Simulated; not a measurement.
Species: GePH4, charge 0, doublet. GePH4 (SMILES [PH][GeH3], doublet).
B3LYP-D3(BJ)/def2-TZVP minimum from the program:
```xyz
6

Ge    -0.6847     0.0650     0.1435
P      1.5681    -0.2105    -0.3992
H     -1.5340    -0.8199    -0.7844
H     -1.1087     1.5356    -0.0366
H     -0.9432    -0.3459     1.6061
H      1.9748     0.7075     0.6113
```
Charge 0, spin multiplicity 2.

Wanted: atomisation energy (electronic, to ground-state atoms), in kcal/mol. Open shells are spin-unrestricted; no spin-orbit coupling. Cores are frozen in correlated methods (noble-gas shells, and filled d and f shells in the p block). No relativity. CBS(X,Y): correlation extrapolated as X^-3, Hartree-Fock from the larger set. A bracket is a step between two methods taken in the basis named. Double hybrids freeze cores in their MP2 part. Where a partner has so few electrons that a lower coupled-cluster level is exact, that level stands in.

CCSD(T)/CBS(def2-TZVPP,def2-QZVPP) + [CCSDT(Q) - CCSD(T)]/def2-TZVPP gives 342.3 kcal/mol.

Q: What does PBE/def2-TZVPD give here, and how do the other levels compare?

A: PBE gives 340.0 kcal/mol, 2.3 kcal/mol below it. Differences of the others: B3LYP/def2-TZVPD 0.1; PBE0/def2-TZVPD -3.6; B2PLYP/def2-TZVPD -6.5; CCSD(T)/CBS(def2-TZVPP,def2-QZVPP) -0.3 kcal/mol.
